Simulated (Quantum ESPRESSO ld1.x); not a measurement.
Results of a calculation; reference values are marked as such.
Question: These are the eigenvalues of the occupied orbitals of an atom or ion with whole-number occupations (eV). Level of theory: scalar-relativistic Kohn-Sham, revPBE, spin-unpolarised, spherical densities, point nucleus (ld1.x of Quantum ESPRESSO 7.5).

| orbital | eigenvalue |
|---|---|
| 1s | -137944 |
| 2s | -28129.0 |
| 2p | -23162.7 |
| 3s | -8767.44 |
| 3p | -7405.21 |
| 3d | -6359.44 |
| 4s | -3668.63 |
| 4p | -3197.37 |
| 4d | -2787.53 |
| 4f | -2403.61 |

Which element is it, and in what charge state? The configuration may be excited.

Answer: Z = 98, californium, charge +47: Cf47+ in [Kr] 4d10 4f5. The list shows which subshells hold electrons but not how many an open one holds; the 1s level, -5069.4 hartree, gives Z - s = 100.7 by -(Z - s)^2/2, which with screening and relativity narrows Z to a few neighbours, and the depths of the outer levels then fix element, charge and occupations together.

The calculation behind this took 0.87 s on one thread of Intel Xeon at 2.6 GHz. The host was shared with other jobs, which can slow a run.
